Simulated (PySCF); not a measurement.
Members of one series of related molecules.

All values: PBE0/pcSseg-1 (PySCF) at GFN2-xTB geometries, gas phase, one conformer each.

Task: Rank by the lowest Hirshfeld charge on any atom, highest value first.
A. `CCc1cnn([SiH](C)C)n1`
B. `CC(=O)c1cnn([SiH](C)C)n1`
C. `Cc1nn([SiH](C)C)nc1C=O`

Result: A (-0.214 e), C (-0.227 e), B (-0.241 e).

Task: Rank by LUMO energy, lowest first.
A. `C#Cc1cnn([SiH](C)C)n1`
B. `CCC1=NN([SiH](C)C)N=C1`
C. `CC(=O)C1=NN([SiH](C)C)N=C1`
D. `C=Cc1nn([SiH](C)C)nc1`
E. `c1(nn([SiH](C)C)nc1C)C`
F. `C[SiH](n1ncc(SC)n1)C`

Result: C (-1.39 eV), D (-0.87 eV), A (-0.74 eV), F (-0.14 eV), B (0.00 eV), E (0.20 eV).

All values together:

```tsv
SMILES	formula	μ (D)	HOMO (eV)	LUMO (eV)	lowest IAO charge (e)	highest IAO charge (e)	lowest Hirshfeld charge (e)	highest Hirshfeld charge (e)
CCc1cnn([SiH](C)C)n1	C6H13N3Si	0.87	-7.31	0.00	-0.731 (C)	+1.058 (Si)	-0.214 (C)	+0.431 (Si)
CSc1cnn([SiH](C)C)n1	C5H11N3SSi	1.85	-6.21	-0.14	-0.729 (C)	+1.057 (Si)	-0.213 (C)	+0.432 (Si)
Cc1nn([SiH](C)C)nc1C=O	C6H11N3OSi	4.05	-7.53	-1.55	-0.729 (C)	+1.054 (Si)	-0.227 (O)	+0.436 (Si)
Cc1nn([SiH](C)C)nc1C	C6H13N3Si	0.59	-7.00	0.20	-0.730 (C)	+1.058 (Si)	-0.214 (C)	+0.429 (Si)
Cc1nn([SiH](C)C)nc1C#N	C6H10N4Si	5.06	-7.87	-1.18	-0.726 (C)	+1.058 (Si)	-0.212 (C)	+0.438 (Si)
C[SiH](C)n1ncc(C#N)n1	C5H8N4Si	4.96	-8.17	-1.29	-0.728 (C)	+1.054 (Si)	-0.210 (C)	+0.441 (Si)
C[SiH](C)n1ncc(F)n1	C4H8FN3Si	2.17	-7.65	-0.36	-0.728 (C)	+1.059 (Si)	-0.213 (C)	+0.435 (Si)
C#Cc1cnn([SiH](C)C)n1	C6H9N3Si	1.17	-7.20	-0.74	-0.729 (C)	+1.056 (Si)	-0.212 (C)	+0.435 (Si)
CC(=O)c1cnn([SiH](C)C)n1	C6H11N3OSi	4.25	-7.44	-1.39	-0.729 (C)	+1.054 (Si)	-0.241 (O)	+0.436 (Si)
C=Cc1cnn([SiH](C)C)n1	C6H11N3Si	0.89	-6.78	-0.87	-0.730 (C)	+1.058 (Si)	-0.213 (C)	+0.432 (Si)
Cc1nn([SiH](C)C)nc1Cl	C5H10ClN3Si	1.59	-7.23	-0.24	-0.729 (C)	+1.056 (Si)	-0.212 (C)	+0.434 (Si)
```

Conformers: `[CH3:1][CH2:2][c:3]1[cH:4][n:5][n:6]([SiH:7]([CH3:8])[CH3:9])[n:10]1` with C1–C2–C3–C4 78°, N5–N6–Si7–C8 94°; `[CH3:1][S:2][c:3]1[cH:4][n:5][n:6]([SiH:7]([CH3:8])[CH3:9])[n:10]1` with C1–S2–C3–C4 180°, N5–N6–Si7–C8 60°; `[CH3:1][c:2]1[n:3][n:4]([SiH:5]([CH3:6])[CH3:7])[n:8][c:9]1[CH:10]=[O:11]` with N3–N4–Si5–C6 60°, N8–C9–C10–O11 180°; `[CH3:1][c:2]1[n:3][n:4]([SiH:5]([CH3:6])[CH3:7])[n:8][c:9]1[CH3:10]` with N3–N4–Si5–C6 60°; `[CH3:1][c:2]1[n:3][n:4]([SiH:5]([CH3:6])[CH3:7])[n:8][c:9]1[C:10]#[N:11]` with N3–N4–Si5–C6 143°; `[CH3:1][SiH:2]([CH3:3])[n:4]1[n:5][cH:6][c:7]([C:8]#[N:9])[n:10]1` with C1–Si2–N4–N5 -123°; `[CH3:1][SiH:2]([CH3:3])[n:4]1[n:5][cH:6][c:7]([F:8])[n:9]1` with C1–Si2–N4–N5 -49°; `[CH:1]#[C:2][c:3]1[cH:4][n:5][n:6]([SiH:7]([CH3:8])[CH3:9])[n:10]1` with N5–N6–Si7–C8 -120°; `[CH3:1][C:2](=[O:3])[c:4]1[cH:5][n:6][n:7]([SiH:8]([CH3:9])[CH3:10])[n:11]1` with C1–C2–C4–C5 180°, N6–N7–Si8–C9 -60°; `[CH2:1]=[CH:2][c:3]1[cH:4][n:5][n:6]([SiH:7]([CH3:8])[CH3:9])[n:10]1` with C1–C2–C3–C4 -178°, N5–N6–Si7–C8 -107°; `[CH3:1][c:2]1[n:3][n:4]([SiH:5]([CH3:6])[CH3:7])[n:8][c:9]1[Cl:10]` with N3–N4–Si5–C6 120°.

Timing: 11 timed runs behind this (PBE0/pcSseg-1 NMR shielding; inputs of 17 to 23 atoms) took 34 s to 3.1 min of wall time each (median 51 s), on one thread of various AMD EPYC and Arm Neoverse processors (where recorded). Some hosts were shared with other jobs, which can slow a run.
